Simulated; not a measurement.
Results at the PBE0-D4/def2-TZVP geometry: HOMO energy (ωB97M-V/def2-TZVPP) -9.74 eV; size of the dipole moment (PBE/def2-TZVPP) 1.20 D; HOMO–LUMO gap (B3LYP/def2-TZVPP) 7.08 eV.

Each molecule was computed in one conformer, which needn't be the lowest.

Q: Which molecule gave them?
A. `C[Si](F)([SiH3])S`
B. `[NH2][Al]1[O][GaH]1`
C. `B[SiH2]CB[SiH3]`
D. `CS[SiH](F)[SiH3]`

A: A. The others give `[NH2][Al]1[O][GaH]1`: -7.92, 2.39, 4.10; `B[SiH2]CB[SiH3]`: -9.74, 1.32, 5.40; `CS[SiH](F)[SiH3]`: -9.55, 1.49, 6.55.

B3LYP here is the variant with VWN-RPA as its local correlation; programs differ in this.

Wall time of a run on species here: PBE0-D4/def2-TZVP vibrational analysis, 1.7 min. It ran on 2 threads of AMD EPYC 7R13. Shared host; development build.
